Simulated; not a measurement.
Consider the redistribution: `F[Si]([SiH3])(Cl)Br` + `COB(O)S` → `OB(S)O[SiH3]` + `C[Si](F)(Cl)Br`.

Computed with an electronic-structure code on PBE0-D4/def2-TZVP structures; ΔE is electronic, products minus reactants. CCSD(T)/CBS adds triple-zeta CCSD(T) − MP2 to the extrapolated MP2 energy (def2 sets, frozen cores). This one scheme is used for every species. Functionals use def2-TZVPP. B3LYP here is the variant with VWN-RPA as its local correlation; programs differ in this. For Br outer-core shells are correlated without core-valence functions, which leaves a few kJ/mol of doubt a bond. Scalar relativity is left out up to krypton. Each species was taken in one conformer, which may not be the lowest.

```json
{"level": "PBE-D4", "ΔE (eV)": "-1.72"}
{"level": "ωB97X-V", "ΔE (eV)": "-1.91"}
{"level": "PBE0", "ΔE (eV)": "-1.83"}
{"level": "B3LYP", "ΔE (eV)": "-1.91"}
{"level": "SCS-MP2/def2-TZVPP", "ΔE (eV)": "-2.08"}
{"level": "CCSD(T)/def2-TZVPP", "ΔE (eV)": "-1.98"}
{"level": "HF/def2-QZVPP", "ΔE (eV)": "-2.14"}
{"level": "CCSD/CBS(def2)", "ΔE (eV)": "-2.04"}
```

(1) What does CCSD(T)/CBS give? (Best estimate.)

Largest T1 diagnostic among the species: 0.013.

Results:

(1) The program gave: -2.01 eV. The listed levels differ from it by 0.29, 0.10, 0.18, 0.10, -0.07, 0.03, -0.13, -0.03 eV.

From PBE to PBE0 (25 % exact exchange), in def2-TZVPP and without D4, ΔE moves by −0.12 eV.

CCSD(T)/CBS has its own doubt, a few kJ/mol and more with outer-core shells, so smaller differences from it don't rank the levels.

Wall times of runs on species here (8 to 10 atoms): PBE-D4/def2-TZVPP single point (4 runs), 0.9 to 3.4 s each on 2 to 4 threads; PBE0-D4/def2-TZVP vibrational analysis (3 runs), 46 s to 2.5 min each on 4 threads. They ran on various AMD EPYC and Intel Xeon processors (where recorded). Some hosts were shared, and the program was a development build.
